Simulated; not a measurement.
Computed with an electronic-structure code on PBE0-D4/def2-TZVP structures; ΔE is electronic, products minus reactants. CCSD(T)/CBS adds triple-zeta CCSD(T) − MP2 to the extrapolated MP2 energy (def2 sets, frozen cores). Functionals use def2-TZVPP. B3LYP here is the variant with VWN-RPA as its local correlation; programs differ in this. For Ge outer-core shells are correlated without core-valence functions, which leaves a few kJ/mol of doubt a bond. Scalar relativity is left out up to krypton. Each species was taken in one conformer, which may not be the lowest.

Consider the redistribution: `C[SiH2]C(F)Cl` + `F[Si](F)(Cl)[GeH3]` → `C[Si@H](F)[C@@H](F)Cl` + `F[SiH](Cl)[GeH3]`.

`C[SiH2]C(F)Cl`:

Cartesian coordinates in Å:
```
C -1.280 0.788 -0.471
Si -0.092 -0.642 -0.489
C 1.345 -0.298 0.722
F 2.015 0.844 0.361
Cl 0.696 -0.089 2.371
H -1.709 0.920 0.524
H -2.093 0.621 -1.180
H -0.767 1.711 -0.750
H 0.522 -0.834 -1.831
H -0.716 -1.917 -0.051
H 2.078 -1.104 0.794
```

`F[Si](F)(Cl)[GeH3]`:

Cartesian coordinates in Å:
```
F -1.467 -1.101 1.340
Si -0.762 -0.836 -0.054
F -0.118 -2.213 -0.501
Cl -2.212 -0.367 -1.399
Ge 0.882 0.859 0.127
H 1.946 0.434 1.146
H 1.527 1.068 -1.247
H 0.204 2.155 0.587
```

`C[Si@H](F)[C@@H](F)Cl`:

Cartesian coordinates in Å:
```
C 1.098 -0.738 0.852
Si -0.546 -0.569 0.034
F -0.717 -1.633 -1.146
C -0.727 1.151 -0.765
F -0.688 2.107 0.222
Cl 0.602 1.437 -1.911
H 1.906 -0.614 0.129
H 1.196 -1.717 1.325
H 1.208 0.028 1.625
H -1.684 -0.746 0.968
H -1.649 1.294 -1.334
```

`F[SiH](Cl)[GeH3]`:

```xyz
8

F    -0.980    1.683    1.166
Si    0.156    0.576    0.986
Cl   -0.063   -0.799    2.487
Ge   -0.105   -0.499   -1.117
H     1.460    1.248    1.189
H     0.011    0.527   -2.255
H    -1.477   -1.182   -1.180
H     0.999   -1.554   -1.277
```

```tsv
level	ΔE (kJ/mol)	difference from CCSD(T)/CBS
PBE-D4	14.8	1.1
r2SCAN-D4	14.7	1.0
PBE0-D4	14.3	0.6
B3LYP-D4	13.3	-0.4
ωB97X-V	13.1	-0.6
ωB97M-V	13.9	0.2
B2PLYP	12.9	-0.8
PBE	14.0	0.3
r2SCAN	14.5	0.8
PBE0	13.6	-0.1
B3LYP	11.8	-1.9
HF/def2-TZVPP	10.1	-3.6
MP2/def2-TZVPP	14.4	0.7
SCS-MP2/def2-TZVPP	13.0	-0.7
CCSD/def2-TZVPP	13.7	0.0
CCSD(T)/def2-TZVPP	14.6	0.9
HF/def2-QZVPP	10.6	-3.1
MP2/def2-QZVPP	14.0	0.3
SCS-MP2/def2-QZVPP	12.7	-1.0
HF/CBS(def2)	10.6	-3.1
MP2/CBS(def2)	13.5	-0.2
CCSD/CBS(def2)	12.8	-0.9
CCSD(T)/CBS	13.7	0
```

Largest T1 diagnostic among the species: 0.012.

In def2-TZVPP, CCSD(T) changes the Hartree–Fock value by +4.5 kJ/mol (the triples alone add +0.9 kJ/mol) and MP2 changes it by +4.2 kJ/mol.

CCSD(T)/CBS has its own doubt, a few kJ/mol and more with outer-core shells, so smaller differences from it don't rank the levels.

Wall times of runs on species here (8 to 11 atoms): PBE-D4/def2-TZVPP single point (4 runs), 1.9 to 2.7 s each; r2SCAN-D4/def2-TZVPP single point (4 runs), 3.5 to 6.5 s each; wB97X-V/def2-TZVPP single point (4 runs), 6 to 10 s each; wB97M-V/def2-TZVPP single point (4 runs), 8.5 to 15 s each; PBE0-D4/def2-TZVP relaxation (4 runs), 20 to 33 s each; CCSD(T)/def2-TZVPP single point (4 runs), 78 s to 3.9 min each. They ran on 4 threads of various Arm Neoverse and Intel Xeon processors. The hosts were shared, and the program was a development build.
